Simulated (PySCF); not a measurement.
# Exercise with solution: oscillator strength and radiative lifetime

Ga2(mu-F)2(F)4 (F6Ga2), SMILES [F][Ga]([F])[F].[F][Ga]([F])[F] (of the two monomers; the molecule is their bridged dimer), neutral, multiplicity 1.

Coordinates come from a B3LYP-D3(BJ)/def2-SVP optimisation. The isomer is the one that the SMILES or the coordinates give; other isomers of the formula were not compared.

TDA-PBE0/def2-SVPD run with PySCF 2.14.0 puts the first singlet state with f over 0.02 at 7.97 eV (vertical), with the transition dipole (0.000, 0.000, 0.901) in atomic units.

Question: Find the oscillator strength, the wavelength and the radiative lifetime that this transition would have in vacuum if emission retraced absorption.

Answer: 
|μ|² = 0.8118 au, so |μ| = 2.29 D. ΔE = 7.97/27.211 = 0.2929 hartree. f = (2/3) ΔE |μ|² = 0.159 (the program prints 0.158).
λ = 1239.84/7.97 = 156 nm; ν = 64282 cm⁻¹.
Einstein's coefficient A = 0.6670 ν² f s⁻¹ (ν in cm⁻¹) = 4.4e8 s⁻¹, so τ = 1/A = 2.3 ns. This state is S5; the lower singlets have f = 0.000, 0.020, 0.000, 0.000. The figure is the radiative limit of this one transition; relaxation, internal conversion, crossing to triplets and a medium change what is measured.
